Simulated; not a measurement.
Task: These are the eigenvalues of the occupied orbitals of an atom or ion with whole-number occupations (eV). Calculated with a radial shooting solver on a logarithmic mesh with Libxc functionals: Dirac Kohn-Sham, LDA (Slater exchange, Perdew-Wang correlation), spin-unpolarised, spherical densities, finite nucleus; Fermi nuclear charge, rms radius of each element as measured or else 0.836 A^(1/3) + 0.57 fm.

orbital  eigenvalue
1s1/2     -127429.5
2s1/2     -30491.87
2p1/2     -29876.63
2p3/2     -25704.90

Which element is it, and in what charge state? The configuration may be excited. Open shells, if any, are shared by 2j + 1.

Result: Z = 93, neptunium, charge +83: Np83+ in [Ne]. The list shows which subshells hold electrons but not how many an open one holds; the 1s level, -4682.9 hartree, gives Z - s = 96.8 by -(Z - s)^2/2, which with screening and relativity narrows Z to a few neighbours, and the depths of the outer levels then fix element, charge and occupations together.

Cost: the run behind this needed 0.06 s (wall time) on one thread (processor not recorded).
